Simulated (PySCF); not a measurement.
Family: icosahedral heteroboranes. All species are isolated molecules in the gas phase. Each species was relaxed from one start; no search for lower structures was made at this level. In the def2 sets, heavy atoms carry core potentials.

Method: PBE-D3(BJ)/def2-SVPD // PBE0-D3(BJ)/def2-SVP (PySCF). All candidates: neutral, multiplicity 1. 

| Item | Value |
|---|---|
| HOMO | -7.84 eV |
| LUMO | -2.80 eV |
| HOMO–LUMO gap | 5.04 eV |

Question: Identify which member has these values.
(A) TeB11H11
(B) SeB11H11
(C) SB11H11
(D) NB11H12

Answer: B, SeB11H11. The others give TeB11H11: -7.62 eV, -3.22 eV, 4.40 eV; SB11H11: -7.91 eV, -2.56 eV, 5.35 eV; NB11H12: -7.87 eV, -1.63 eV, 6.24 eV
